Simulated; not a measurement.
Values are calculated unless marked as measured or tabulated.
Species: Sc V. Configuration: [Ne] 3s2 3p4 3d1 (not the ground configuration).

Level of theory: scalar-relativistic Kohn-Sham, PBE, spin-polarised, spherical densities, point nucleus; open shells are filled with parallel spins first (a radial shooting solver on a logarithmic mesh with Libxc functionals).

Energy parts (hartree):
total: -758.59476
kinetic: 764.49749
electron-nucleus: -1767.94380
Hartree: 282.20023
exchange-correlation: -37.34868

Orbitals (lengths in bohr, moments of r in powers of bohr):
orbital  occ.  eigenvalue (hartree)      <r^4>
1s up       1             -163.8444  0.0001326
1s down     1             -163.8182  0.0001325
2s up       1             -19.57193    0.03430
2s down     1             -19.53508    0.03403
2p up       3             -16.42554    0.02809
2p down     3             -16.38170    0.02783
3s up       1              -3.98354      2.269
3s down     1              -3.80965      2.355
3p up       3              -3.16188      3.013
3p down     1              -2.99434      3.198
3d up       1              -1.92276      5.675
3d down     0              -1.77549      6.513
4s up       0              -1.35219      64.85
4s down     0              -1.29207      69.43
4p up       0              -1.12643      95.55

The highest occupied level is 3d up at -52.321 eV. Summed over all electrons, <r^2> = 10.61 bohr^2, which gives a Langevin (diamagnetic) susceptibility term of -8.41 x 10^-6 cm^3/mol. Spin moment in Bohr magnetons: 3.

Time and hardware: the calculation behind this took 0.14 s of wall time on one thread (processor not recorded).
